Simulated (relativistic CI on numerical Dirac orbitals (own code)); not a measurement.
Computed by Dirac-Coulomb-Breit CI, KLI orbitals optimised for each configuration, QED by a radiative potential, unscaled Slater integrals (own radial code, finite nucleus).

Configuration list (outside the closed core [Kr] 4d10): 4f¹⁴5s²5p², 4f¹⁴5s5p³, 4f¹⁴5s²5p5d, 4f¹⁴5p⁴, 4f¹⁴5s²5d², 4f¹⁴5s²5p5f, 4f¹⁴5s5p²5d, 4f¹⁴5s²5p5g, 4f¹⁴5s²5f², 4f¹⁴5s5p²5f, 4f¹⁴5p²5d², 4f¹²5s²5p⁴, 4f¹⁴5s²5d5f, 4f¹⁴5s5p²5g, 4f¹⁴5p³5d, 4f¹⁴5s5p5d², 4f¹⁴5s²5p6s, 4f¹³5s²5p³, 4f¹⁴5s²5g², 4f¹³5s5p⁴, 4f¹⁴5s²5d6s, 4f¹⁴5p²5f², 4f¹⁴5s²5d5g, 4f¹⁴5s²5p6p, 4f¹⁴5p³5f, 4f¹⁴5s5p5d5f, 4f¹⁴5s²5f6s, 4f¹⁴5p³6s, 4f¹⁴5s5p5d6s, 4f¹³5s5p³5d, 4f¹³5s²5p5d², 4f¹⁴5p²5g², 4f¹⁴5s5p²6s, 4f¹⁴5s²5p6d, 4f¹³5s²5p²5d, 4f¹⁴5s²5f5g. Levels of other configurations are missing.

At this charge energies of transitions that change n are usually good to better than 1 %, and those within a shell (Δn = 0) to a few per cent.

Outline of the computed level scheme of Hs XLV. Lowest level of each configuration: 4f¹⁴5s²5p² ³P0 at 0.000 eV; 4f¹⁴5s5p³ ³P°2 at 309.437 eV; 4f¹⁴5s²5p5d ³F°2 at 362.990 eV; 4f¹⁴5s5p²5d ³D1 at 467.005 eV; 4f¹⁴5s²5p5f ³G3 at 596.454 eV; 4f¹³5s²5p³ ³G5 at 628.882 eV; 4f¹⁴5p⁴ ³P2 at 634.468 eV.

Some strong electric-dipole decays among the lowest 45 levels: 4f¹⁴5s²5p5d ³D°1 → 4f¹⁴5s²5p² ³P0 (7.0e+12 s⁻¹); 4f¹⁴5s²5p5d ³P°0 → 4f¹⁴5s²5p² ³P1 (5.0e+12 s⁻¹); 4f¹⁴5s²5p5d ³F°3 → 4f¹⁴5s²5p² ¹D2 (4.5e+12 s⁻¹); 4f¹⁴5s²5p5d ³P°1 → 4f¹⁴5s²5p² ³P1 (4.4e+12 s⁻¹); 4f¹⁴5s5p³ ¹D°2 → 4f¹⁴5s²5p² ¹D2 (3.5e+12 s⁻¹); 4f¹⁴5s²5p5d ³D°2 → 4f¹⁴5s²5p² ¹D2 (3.3e+12 s⁻¹); 4f¹⁴5s5p³ ³S°1 → 4f¹⁴5s²5p² ¹D2 (2.8e+12 s⁻¹); 4f¹⁴5p⁴ ¹S0 → 4f¹⁴5s5p³ ³D°1 (2.7e+12 s⁻¹).

LS names give the leading component of a level, which can be under half, so a name can repeat, a term be missing and a line seem to break the LS rules.

Cost: the calculation behind this needed 13 s (wall time) on one thread (processor not recorded).
